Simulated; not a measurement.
Results of a calculation; reference values are marked as such.
All-electron atom: Cm in [Rn] 5f7 6d1 7s2. Code: a radial shooting solver on a logarithmic mesh with Libxc functionals. Model: scalar-relativistic Kohn-Sham, r2SCAN, spin-polarised, spherical densities, finite nucleus; open shells are filled with parallel spins first (spin-orbit coupling, left out, can overturn this in heavy ions); meta-GGA in the generalised Kohn-Sham scheme; Fermi nuclear charge, rms radius 5.8153 fm.

Unscreened Slater integrals over Kohn-Sham orbitals (hartree). They are taken over the spin-up orbitals.

F0(6d,6d): 0.30324
F2(6d,6d): 0.15207
F4(6d,6d): 0.098433
F0(6d,7s): 0.26261
G2(6d,7s): 0.10474
F0(6d,5f): 0.39083
F2(6d,5f): 0.11559
F4(6d,5f): 0.059373
G1(6d,5f): 0.064410
G3(6d,5f): 0.047519
G5(6d,5f): 0.035581
F0(6d,6p): 0.37379
F2(6d,6p): 0.16112
G1(6d,6p): 0.16690
G3(6d,6p): 0.10347
F0(7s,7s): 0.24061
F0(7s,5f): 0.30608
G3(7s,5f): 0.016305
F0(7s,6p): 0.29736
G1(7s,6p): 0.027434
F0(5f,5f): 0.75645
F2(5f,5f): 0.37342
F4(5f,5f): 0.24293
F6(5f,5f): 0.17803
F0(5f,6p): 0.60701
F2(5f,6p): 0.26943
G2(5f,6p): 0.17895
G4(5f,6p): 0.13172
F0(6p,6p): 0.53956
F2(6p,6p): 0.29396

Derived for the open shells (J is the average intra-shell exchange parameter used in DFT+U). 5f: F4/F2 = 0.651, F6/F2 = 0.477, J = (286 F2 + 195 F4 + 250 F6)/6435 = 0.03087 hartree. 6d: Racah B = F2/49 - 5 F4/441 = 0.001987 hartree, C = 35 F4/441 = 0.007812 hartree, C/B = 3.93, F4/F2 = 0.647, J = (F2 + F4)/14 = 0.01789 hartree.

Cost: the calculation behind this took 0.29 s on one thread (processor not recorded).
